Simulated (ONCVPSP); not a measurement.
Debugging a pseudopotential input (U (Z = 92), ONCVPSP 4.0.1)

Command:

```bash
oncvpsp.x < U.dat > U.out
```

Input:

```
# ATOM AND REFERENCE CONFIGURATION
# atsym  z   nc   nv     iexc    psfile
  U 92.00   14    4        1      upf
#
#   n    l    f
    1    0    2.00
    2    0    2.00
    2    1    6.00
    3    0    2.00
    3    1    6.00
    3    2   10.00
    4    0    2.00
    4    1    6.00
    4    2   10.00
    4    3   14.00
    5    0    2.00
    5    1    6.00
    5    2   10.00
    6    0    2.00
    5    3    3.00
    6    1    6.00
    6    2    1.00
    7    0    2.00
#
# PSEUDOPOTENTIAL AND OPTIMIZATION
# lmax
    3
#
#   l,   rc,      ep,       ncon, nbas, qcut
    0    3.00    0.00    4    8    1.90
    1    2.75    0.00    4    8    4.50
    2    4.00    0.00    3    8    4.30
    3    1.35    0.00    4    8    7.60
#
# LOCAL POTENTIAL
# lloc, lpopt,  rc(5),   dvloc0
    4    5    0.85    3.00
#
# VANDERBILT-KLEINMAN-BYLANDER PROJECTORs
# l, nproj, debl
    0    2    3.60
    1    2    3.70
    2    2    1.30
    3    2    3.80
#
# MODEL CORE CHARGE
# icmod, fcfact, rcfact
    3    2.50    1.05
#
# LOG DERIVATIVE ANALYSIS
# epsh1, epsh2, depsh
   -2.00    5.00    0.02
#
# OUTPUT GRID
# rlmax, drl
    6.00    0.01
#
# TEST CONFIGURATIONS
# ncnf
    4
# nvcnf
#   n    l    f
    4
    5    3    3.00
    6    1    6.00
    6    2    1.00
    7    0    1.00
#
    4
    5    3    3.00
    6    1    6.00
    6    2    1.00
    7    0    0.00
#
    4
    5    3    3.00
    6    1    6.00
    6    2    0.00
    7    0    0.00
#
    4
    5    3    3.00
    6    1    5.00
    6    2    1.00
    7    0    2.00
#
```

Output:

```
ONCVPSP  (Optimized Norm-Conservinng Vanderbilt PSeudopotential)
scalar-relativistic version 4.0.1

#   n    l    f        energy (Ha)
    1    0    2.00    -4.2637582E+03
    2    0    2.00    -7.9722622E+02
    2    1    6.00    -6.6212213E+02
    3    0    2.00    -2.0125220E+02
    3    1    6.00    -1.6377418E+02
    3    2   10.00    -1.3132749E+02
    4    0    2.00    -5.1238130E+01
    4    1    6.00    -3.9001389E+01
    4    2   10.00    -2.6718606E+01
    4    3   14.00    -1.3689490E+01
    5    0    2.00    -1.1393693E+01
    5    1    6.00    -7.6017653E+00
    5    2   10.00    -3.6285789E+00
    6    0    2.00    -1.7630955E+00
    5    3    3.00    -1.2362078E-01
    6    1    6.00    -8.5669591E-01
    6    2    1.00    -9.3783651E-02
    7    0    2.00    -1.6659669E-01

Reference configufation results
  iterations    30
  all-electron total energy (Ha)   -2.79603105D+04

Begin loop to  construct optimized pseudo wave functions
and semi-local pseudopoentials for all angular momenta

   Wellstate for l =  0  n = 10
     eigenvalue =   3.4334
     asymptotic potential =   3.9334
     half-point radius =  4.8878

Calculating optimized projector #   1

 for l=   0

    Fraction of norm inside rc  0.222843
    Optimizing pswf for qcut=   1.90 a_B^-1,  ecut=   1.81 Ha
    Residual kinetic energy error=  7.77D-04 Ha
 ERROR pspot:  first pseudo wave function has node,          program will stop
 ERROR pspot: try changing psp parameters for this l
```

This input was made by a single change from one that runs to its end. What was changed?

The change: iexc set to 1. The program stops during the generation: "ERROR pspot: first pseudo wave function has node, program will stop".

Of two timed runs behind this (1 unconverged or failed), the shorter lasted 1.4 s of wall time and the longer 15 s, on one thread (processor not recorded).
